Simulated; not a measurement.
Geometry (Å), basis def2-TZVPD:
```xyz
5

O      1.13736    -0.02254    -0.15269
Si    -0.41276     0.00818     0.05541
H     -1.11645     1.35399    -0.12016
H     -0.94389    -0.41235     1.42591
H     -1.25996    -0.87584    -0.85999
```

Output of a run of the program:

```
WARN dft: RAYON_NUM_THREADS=1 ignored (pool sized by the plan → 1); use --threads N
Functional definition: BLYP
integrals: 0.03 GiB planned
612 factors; their error is unknown
mean field: 0.25 GiB planned
mean field evaluation 1: about -9975.0658 eV, gradient 1.7e1 eV
mean field evaluation 2: about -9974.6438 eV, gradient 2.6e1 eV
mean field evaluation 4: about -9975.8430 eV, gradient 1.2e0 eV
mean field evaluation 8: about -9975.8374 eV, gradient 8.2e-2 eV
mean field evaluation 16: about -9975.8374 eV, gradient 2.3e-5 eV
mean field -9975.83742138 eV, -366.6052633702 hartree, gradient 2.3e-5 eV, S^2 0.000000; 0 other end points of the search recorded, 0 dependent functions left out
the calculation of the forces begins
reference -9975.83773477 eV, -366.6052748871 hartree; 13, 13 occupied and 97, 97 virtual orbitals, 612 factors
Total energy: -9975.83773477 eV, -366.6052748871 hartree
Atom 0 at     1.137361    -0.022539    -0.152691 Å, force     0.897772    -0.017793    -0.120520 eV/Å
Atom 1 at    -0.412757     0.008180     0.055413 Å, force    -0.784944     0.015563     0.105356 eV/Å
Atom 2 at    -1.116446     1.353987    -0.120164 Å, force    -0.038586     0.135189    -0.022073 eV/Å
Atom 3 at    -0.943889    -0.412351     1.425908 Å, force    -0.021171    -0.043091     0.133980 eV/Å
Atom 4 at    -1.259957    -0.875839    -0.859994 Å, force    -0.053071    -0.089868    -0.096744 eV/Å
Dipole moment:    -0.335427     0.006645     0.045036 e Å
```

Task: Write an input that produces this run.

Result: Several could match; the one computed here: 
Input:
```yaml
crystal:
  periodic: [false, false, false]
  atoms:
    - {symbol: O, position_ang: [1.13736079, -0.02253897, -0.15269099]}
    - {symbol: Si, position_ang: [-0.41275669, 0.00817956, 0.05541270]}
    - {symbol: H, position_ang: [-1.11644648, 1.35398731, -0.12016426]}
    - {symbol: H, position_ang: [-0.94388921, -0.41235085, 1.42590805]}
    - {symbol: H, position_ang: [-1.25995700, -0.87583855, -0.85999361]}
basis:
  gaussian:
    orbitals: def2-TZVPD
hamiltonian:
  xc: {name: BLYP}
total_charge: -1
output: {forces: true}
```
